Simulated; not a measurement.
Isomers of C$_{4}$H$_{7}$FSi, relaxed with PBE0-D4/def2-TZVP; electronic energies, one conformer each and not always the lowest. Functionals use def2-TZVPP; CBS adds triple-zeta CCSD(T) − MP2 to the MP2 limit of def2-TZVPP and def2-QZVPP.

Task: Order them by energy at frozen-core CCSD(T)/CBS, lowest first. (Estimate.)
A. `C=C1CC1(F)[SiH3]`
B. `CC(F)C1=C[SiH2]1`
C. `C=C1C[SiH]1CF`
D. `C=C=C[SiH](C)F`
E. `C[SiH2]C1=C(F)C1`

Result: D (0.0 kcal/mol), B (65.0 kcal/mol), C (72.8 kcal/mol), E (76.0 kcal/mol), A (77.0 kcal/mol).

Task: How do PBE-D4, MP2/CBS(def2), PBE0-D4, B3LYP-D4 place them (kcal/mol, against `C=C=C[SiH](C)F`)? (Estimate.)

Result: the program gave:
```csv
isomer,PBE-D4,MP2/CBS(def2),PBE0-D4,B3LYP-D4
`CC(F)C1=C[SiH2]1`,61.4,65.2,60.9,67.1
`C=C1C[SiH]1CF`,66.1,73.9,67.6,72.8
`C[SiH2]C1=C(F)C1`,69.1,75.2,70.0,76.2
`C=C1CC1(F)[SiH3]`,70.3,78.3,71.2,76.2
```

B3LYP here is the variant with VWN-RPA as its local correlation; programs differ in this.

Wall times of runs on species here (13 atoms): PBE-D4/def2-TZVPP single point (5 runs), 2.6 to 3.4 s each; CCSD(T)/def2-TZVPP single point (5 runs), 8.1 to 17 min each. They ran on 4 threads of Arm Neoverse V2 or Intel Xeon Platinum 8488C. The hosts were shared, so the times are rough. The program was a development build.
